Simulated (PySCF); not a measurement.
Dipole moment and polarisability of W(NHMe2)(CO)5

Species: W(NHMe2)(CO)5, C7H7NO5W (singlet state).
Cartesian coordinates in Å at the PBE0-D3(BJ)/def2-SVP level; atoms count from 1:
```xyz
21
C7H7NO5W angstrom
W      0.139    0.156   -1.119
N      0.138    0.136    1.236
C      0.595   -1.123    1.829
C     -1.116    0.589    1.843
H      0.846    0.841    1.440
H      1.572   -1.397    1.411
H     -0.119   -1.920    1.581
H      0.676   -1.053    2.928
H     -1.033    0.669    2.942
H     -1.397    1.567    1.430
H     -1.914   -0.126    1.604
C      0.180    0.231   -3.111
O      0.202    0.280   -4.262
C      2.197    0.173   -1.118
O      3.344    0.173   -1.163
C     -1.916    0.107   -1.231
O     -3.057    0.074   -1.344
C      0.090    2.213   -1.089
O      0.054    3.360   -1.118
C      0.162   -1.897   -1.251
O      0.170   -3.038   -1.369
```

Level: CAM-B3LYP/def2-SVPD (PySCF), static field, nuclei fixed, core orbitals frozen in the response. The polarisability tensor in these axes (au):

```
x   170.57  -2.56  -1.24
y    -2.56 170.56  -1.09
z    -1.24  -1.09 148.89
```

Task: What are the eigenvalues, a third of the trace, and Δα (Δα² = ½Σ(αi − αj)² over the three pairs)?

Result: Principal values 148.75, 168.14 and 173.13 au; mean 163.34 au = 24.20 Å³ = 26.93 × 10⁻⁴⁰ C²·m²/J; Δα = 22.31 au (14 % of the mean).

Task: What is the dipole moment, and where does it point?

Result: (-0.08, -0.14, 6.73) D, 6.73 D in size, pointing from the negative to the positive side. Measured along this direction, the outermost atoms are O13 at the negative end and H8 and H9 at the positive end.

Task: How large is μ²/3kT at 400 K beside α?

Result: In Gaussian units μ²/3kT = 273.50 Å³ against 24.20 Å³, a ratio of 11.30; the Debye molar polarisation (4π/3)N_A(α + μ²/3kT) is 751.0 cm³/mol, leaving out the vibrational part.

Task: Estimate the molar refractivity from the static electronic polarisability.

Result: Lorentz–Lorenz: R = (4π/3)N_A α = 2.5225 cm³/(mol·Å³) × 24.20 Å³ = 61.1 cm³/mol, in the limit of long wavelengths.

Task: Form Σ f/ω² (atomic units) for the 10 lowest TDDFT singlets, given as eV and f, and set it beside the mean polarisability, which is this sum over all singlets: 3.02, 0.0163; 3.03, 0.0159; 3.08, 0.0002; 3.35, 0.0000; 3.44, 0.0000; 3.68, 0.0001; 3.71, 0.0085; 3.93, 0.0013; 3.94, 0.0008; 4.18, 0.0000.

Result: They add up to 3.18 au, 1.9 % of the 163.34 au; the largest single term is 1.32 au, from the state at 3.02 eV. Terms in order: 1.32, 1.28, 0.02, 0.00, 0.00, 0.00, 0.46, 0.06, 0.04, 0.00 au. Higher excitations give the rest. The strengths listed sum to 0.043.

Task: What would n − 1 = 2πNα be for an ideal gas of these molecules at 350 K and 1 atm, electronic part alone?

Result: N = p/kT = 2.0968 × 10¹⁹ cm⁻³, so n − 1 = 2π × N × 24.20 × 10⁻²⁴ cm³ = 3189 × 10⁻⁶ at long wavelengths.

Task: Rayleigh depolarisation ratio (linearly polarised light, static tensor)?

Result: ρ = 3Δα²/(45ᾱ² + 4Δα²) = 1493.1/(1200579 + 1990.8) = 0.00124.

Geometry: PBE0-D3(BJ)/def2-SVP; no solvent, vibrations or thermal averaging. Atoms past krypton carry effective core potentials; spin–orbit coupling is left out.

Run time: the TDDFT CAM-B3LYP/def2-SVPD run behind this (21 atoms in its input) took 2.3 min on 2 threads of AMD EPYC 7R43, with a peak memory of 3.3 GiB. The host was shared with other jobs, which can slow a run.
